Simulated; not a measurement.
Reactions of CH₅ClGaN, SMILES `[CH3][Ga]([NH2])[Cl]`.

Computed with an electronic-structure code on PBE0-D4/def2-TZVP structures; ΔE is electronic, products minus reactants. CCSD(T)/CBS is the MP2 limit (def2-TZVPP, def2-QZVPP) plus CCSD(T) − MP2 in def2-TZVPP, frozen cores. Functionals use def2-TZVPP. B3LYP here is the variant with VWN-RPA as its local correlation; programs differ in this. def2 core potentials past Kr. For Ga, Ge, Sn outer-core shells are correlated without core-valence functions, which leaves a few kJ/mol of doubt a bond. Scalar relativity is left out up to krypton. One conformer a species, not always the lowest.

```csv
reaction,CCSD(T)/CBS(def2) (kJ/mol)
`[CH3][Ga]([NH2])[Cl]` + `C[BH][GeH3]` → `[CH3][GaH][NH2]` + `C[B](Cl)[GeH3]`,30
`[CH3][Ga]([NH2])[Cl]` + `O[SiH](O)C[SiH](O)Cl` → `[CH3][Ga]([NH2])[OH]` + `O[Si@H](Cl)C[Si@H](O)Cl`,86
`[CH3][Ga]([NH2])[Cl]` + `C[O][SnH]([NH2])[F]` → `C[O][Ga]([NH2])[Cl]` + `[CH3][SnH]([NH2])[F]`,-12
`[CH3][Ga]([NH2])[Cl]` + `C[SiH](F)CN` → `[NH2][Ga]([NH2])[Cl]` + `CC[SiH](C)F`,?
```

Question: Fill in the missing values. (An estimate is asked.)

Answer: The calculation gave: `[CH3][Ga]([NH2])[Cl]` + `C[SiH](F)CN` → `[NH2][Ga]([NH2])[Cl]` + `CC[SiH](C)F`: -76.4 kJ/mol.

Largest T1 diagnostic: 0.014, for `C[O][SnH]([NH2])[F]`.

Wall-clock times of runs on species here: PBE0-D4/def2-TZVP vibrational analysis (9 runs), 81 s to 2.3 min each. They ran on 2 to 4 threads of various AMD EPYC, Arm Neoverse and Intel Xeon processors (where recorded). Some shared hosts; development build.
